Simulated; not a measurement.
Isomers of C₂H₆O₂S₂W (singlet), relaxed with PBE-D4/def2-SVP; total energies from the program at r2SCAN0-D4/def2-TZVP.

```tsv
isomer	description	energy (Eh)
A	WO2(SMe)2 (C2H6O2S2W)	-1093.81360
B	WS2(OMe)2 (C₂H₆O₂S₂W)	-1093.80737
```

In the def2 sets W takes a core potential; there is no spin–orbit coupling.

Question: Work out the relative energies (1 Eh = 2625.5 kJ/mol) and the Boltzmann populations at 800 K from electronic energies alone (R = 8.314 J/mol/K).

Answer: ΔE: A 0.0, B 16.4 kJ/mol. RT = 6.65 kJ/mol. Factors exp(−ΔE/RT): A 1, B 0.0849; sum 1.085. Populations: A 92.2 %, B 7.8 %. Zero-point energy, vibrational entropy and symmetry numbers are left out and can shift these; an error of 4 kJ/mol changes a ratio by a factor of 1.8. Over the other density-functional and correlated levels in def2 sets, the gap between A and B ranges from -8 to 47 kJ/mol.

Time and hardware: two timed runs behind this (r2SCAN0-D4/def2-TZVP single point; inputs of 13 atoms) needed 12 s of wall time each, on 4 threads of Arm Neoverse V1. The hosts were shared with other jobs. The program was a development build.
